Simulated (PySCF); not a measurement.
# TDDFT excited states: C7H10O2S

Species: C7H10O2S.
SMILES with atom numbers: `[CH3:1][CH2:2][CH2:3][C:4]1=[CH:5][CH:6]=[CH:7][S:8]1(=[O:9])=[O:10]` (hydrogens: H11, H12, H13 on C1; H14, H15 on C2; H16, H17 on C3; H18 on C5; H19 on C6; H20 on C7)

Theory: TDDFT wB97X-D/def2-SVPD, vertical, gas phase, core orbitals frozen in the response (PySCF 2.14.0, density-fitted response routines). Isolated species at its PBE0-D3(BJ)/def2-SVP geometry (one conformer only). Torsions of this conformer, `[CH3:1][CH2:2][CH2:3][C:4]1=[CH:5][CH:6]=[CH:7][S:8]1(=[O:9])=[O:10]`: C1–C2–C3–C4 -57°, C2–C3–C4–C5 128°.

```tsv
state	E (eV)	ν̃ (cm⁻¹)	f	|μ| (D)	main configurations (H = HOMO, L = LUMO)
S1	4.23	34110	0.054	1.84	H→L (98%)
S2	4.81	38790	0.0002	0.10	H-1→L (97%)
S3	5.76	46480	0.053	1.55	H-2→L (95%)
S4	6.37	51350	0.0046	0.44	H-4→L (43%), H-3→L (36%), H-5→L (16%)
S5	6.45	52020	0.047	1.38	H-4→L (48%), H-3→L (36%)
S6	7.13	57530	0.0019	0.26	H-5→L (38%), H-6→L (30%), H-3→L (10%)
S7	7.22	58240	0.0014	0.23	H-6→L (24%), H-8→L (20%), H→L+2 (17%)
S8	7.26	58570	0.0010	0.19	H→L+1 (26%), H-7→L (16%), H-5→L (16%)
S9	7.27	58600	0.0019	0.26	H→L+1 (36%), H→L+2 (35%)
S10	7.37	59410	0.015	0.74	H→L+1 (25%), H→L+2 (21%), H-7→L (14%)
```

Triplets (Tamm–Dancoff): T1 2.68 eV, H→L (94%); T2 4.55 eV, H-1→L (94%); T3 4.68 eV, H-2→L (56%), H-8→L (15%), H→L+4 (10%); T4 5.73 eV, H-2→L (40%), H-8→L (17%), H→L+4 (14%).

The lowest singlet comes at 293 nm (408 kJ/mol) in the ultraviolet; it is of moderate strength; its leading configuration is HOMO→LUMO (98%). The largest oscillator strength of a single state is 0.054. S8/S9 lie within about 0.01 eV of each other. Löwdin shares by element: HOMO carbon 77% or more (atoms not listed hold the other 23%); LUMO carbon 74% or more (atoms not listed hold the other 26%). Orbital energies (eV): HOMO-3 -11.43, HOMO-2 -10.66, HOMO-1 -10.26, HOMO -9.26, LUMO -0.61, LUMO+1 2.05, LUMO+2 2.27. Of the 10 states listed, 4 reach f = 0.01 and 1 stays under 0.0005. Weighted by f, the mean energy of these states is 5.68 eV. All these states lie below the vertical ionisation energy of 9.32 eV (ΔSCF). Singlets were solved by full linear response, triplets in the Tamm–Dancoff approximation.

Cost: the TDDFT wB97X-D/def2-SVPD run behind this (20 atoms in its input) took 6.3 min on one thread (processor not recorded).
